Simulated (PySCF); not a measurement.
Input for PySCF:
```python
from pyscf import gto, scf, dft

mol = gto.Mole()
mol.atom = '''
    Se    0.00136488    0.00124916    0.68646471
    Cl    1.04133364    1.25945705   -0.69083200
    Cl   -1.04406340   -1.26195537   -0.68209743
'''
mol.basis = 'def2-svp'
mol.verbose = 4
mol.build()

mf = dft.RKS(mol)
mf.xc = 'wb97x_v'
mf.kernel()
```

**Question.** Predict the total energy from PySCF with WB97X-V/def2-SVP.

**Answer.** -3321.0017 Eh

**Question.** What is the computed number of basis functions (WB97X-V/def2-SVP)?

**Answer.** 68

**Question.** What is the computed HOMO energy (WB97X-V/def2-SVP)?

**Answer.** -9.19 eV

**Question.** Give the Mulliken (on the basis functions themselves) charges in atom order at the level WB97X-V/def2-SVP.

**Answer.** Se1 0.31, Cl2 -0.15, Cl3 -0.15

**Question.** Predict the dipole moment from WB97X-V/def2-SVP.

**Answer.** 1.20 D
